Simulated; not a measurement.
BCl2Et (C₂H₅BCl₂), 10 atoms. Hardware: 4 threads of Intel Xeon on a shared host.

Correlated methods freeze 13 core orbitals.

Question: How many basis functions does each of these runs have, and roughly what does it cost? ωB97X-V/def2-TZVP, charge 0 singlet, energy, from earlier orbitals; BLYP-D4/def2-TZVP, charge 0 singlet, energy, from earlier orbitals; PBE0-D4/def2-TZVPD, charge -1 doublet at the geometry of the charge 0 singlet, energy, from earlier orbitals; ωB97M-V/def2-TZVP, charge 0 singlet, energy, from earlier orbitals; r2SCAN-D4/def2-TZVP, charge 0 singlet, energy, from earlier orbitals; PBE0-D4/def2-SVP, charge -1 doublet at the geometry of the charge 0 singlet, energy with a search over starts; PBE0-D4/def2-SVP, charge 0 singlet, energy with a search over starts; PBE0-D4/def2-TZVP, charge 0 singlet, energy, from earlier orbitals; RPA@PBE/def2-TZVP, charge 0 singlet, energy, from earlier orbitals; PBE-D4/def2-TZVP, charge 0 singlet, energy, from earlier orbitals; r2SCAN-D4/def2-TZVPD, charge -1 doublet at the geometry of the charge 0 singlet, energy, from earlier orbitals; CCSD(T)/def2-TZVP, charge 0 singlet, energy, from earlier orbitals.

Answer: Other jobs shared the machine, so times can vary by a factor of up to 3. A dash marks memory too small to be measured apart from the calling script's.

| run | functions | fitting or Cholesky vectors | wall time | peak host memory (GiB) |
| --- | --- | --- | --- | --- |
| PBE0-D4/def2-SVP, charge -1 doublet at the geometry of the charge 0 singlet, energy with a search over starts | 103 | 1016 | 3.7 s | – |
| BLYP-D4/def2-TZVP, charge 0 singlet, energy, from earlier orbitals | 197 | 1261 | 4.4 s | – |
| PBE-D4/def2-TZVP, charge 0 singlet, energy, from earlier orbitals | 197 | 1261 | 4.8 s | – |
| PBE0-D4/def2-SVP, charge 0 singlet, energy with a search over starts | 103 | 1016 | 5.5 s | – |
| r2SCAN-D4/def2-TZVP, charge 0 singlet, energy, from earlier orbitals | 197 | 1261 | 6.5 s | – |
| PBE0-D4/def2-TZVP, charge 0 singlet, energy, from earlier orbitals | 197 | 1285 | 7 s | – |
| RPA@PBE/def2-TZVP, charge 0 singlet, energy, from earlier orbitals | 197 | 1273 | 7.5 s | – |
| ωB97X-V/def2-TZVP, charge 0 singlet, energy, from earlier orbitals | 197 | 1275 | 12 s | 0.6 |
| ωB97M-V/def2-TZVP, charge 0 singlet, energy, from earlier orbitals | 197 | 1275 | 13 s | 0.62 |
| r2SCAN-D4/def2-TZVPD, charge -1 doublet at the geometry of the charge 0 singlet, energy, from earlier orbitals | 248 | 1328 | 16 s | – |
| PBE0-D4/def2-TZVPD, charge -1 doublet at the geometry of the charge 0 singlet, energy, from earlier orbitals | 248 | 1384 | 18 s | 0.95 |
| CCSD(T)/def2-TZVP, charge 0 singlet, energy, from earlier orbitals | 197 | 1273 | 67 s | 2.4 |
